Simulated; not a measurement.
Total energies of Cu(nacnacMe)(PH3) (C₇H₁₆CuN₂P) from the program at PBE-D4/def2-TZVP, gas phase (1 Eh = 27.2114 eV = 2625.5 kJ/mol). The reference geometry is relaxed at r2SCAN-D4/def2-SVP.

| state | geometry | energy (Eh) |
| --- | --- | --- |
| charge 0 singlet | reference | -2367.06796 |
| charge 1 doublet | reference | -2366.83131 |
| charge -1 doublet | reference | -2367.03191 |
| free Cu atom (doublet) | – | -1640.24447 |
| free N atom (quartet) | – | -54.53214 |
| free C atom (triplet) | – | -37.79597 |
| free H atom (doublet) | – | -0.49962 |
| free P atom (quartet) | – | -341.10299 |

Single mean-field runs in def2-TZVP are fitted with def2-universal-jkfit.

(1) Work out the vertical ionisation energy to the doublet.

(2) Work out the vertical electron affinity, to the doublet.

(3) Give the fundamental gap IE − EA, the Mulliken electronegativity (IE + EA)/2 and the hardness (IE − EA)/2.

(4) What is the binding energy per atom against free atoms?

(1) E(charge 1 doublet) − E(charge 0 singlet) = -2366.83131 − (-2367.06796) = 0.23665 Eh = 6.44 eV. For comparison, −ε of the highest occupied level is 4.09 eV at this level, 2.35 eV less.

(2) E(charge 0 singlet) − E(charge -1 doublet) = -2367.06796 − (-2367.03191) = -0.03605 Eh = -0.98 eV; negative, so the extra electron isn't bound. The basis lacks diffuse functions, which makes affinities too small.

(3) From the values in Eh: IE − EA = 0.23665 − (-0.03605) = 0.27270 Eh = 7.42 eV; (IE + EA)/2 = 2.73 eV; (IE − EA)/2 = 3.71 eV. The HOMO–LUMO gap of the same run is 3.08 eV, 4.34 eV smaller than the fundamental gap.

(4) Atoms: 1 × (-1640.24447) + 2 × (-54.53214) + 7 × (-37.79597) + 16 × (-0.49962) + 1 × (-341.10299) = -2362.97745 Eh. Binding: -2362.97745 − (-2367.06796) = 4.09051 Eh = 111.31 eV, or 4.12 eV for each of 27 atoms (no zero-point energy, no counterpoise term).

At PBE-D4/def2-TZVP the gap within one spin of the charge 1 doublet nearly closes, so an electron or hole may be smeared out by delocalisation error. At PBE-D4/def2-TZVP the gap within one spin of the charge -1 doublet nearly closes, so an electron or hole may be smeared out by delocalisation error. At PBE-D4/def2-TZVP the highest occupied level of the charge -1 doublet lies above zero (up to 2.83 eV). By energy differences it is unbound by 0.98 eV (vertical, to the charge 0 singlet, at PBE-D4/def2-TZVP) and held by the finite basis.

Run times: 3 timed runs behind this (PBE-D4/def2-TZVP single point; inputs of 27 atoms) took 3 to 9 s of wall time each, on one NVIDIA H100 GPU, with 2 threads of AMD EPYC 7R13. Launch command: `dft run in.yaml --threads 2 --pin off --events-out ev --progress --plain --max-ram 22528MiB --backend cuda --devices 0, --max-vram 18GiB`. The hosts and some GPUs were shared with other jobs. The program was a development build.
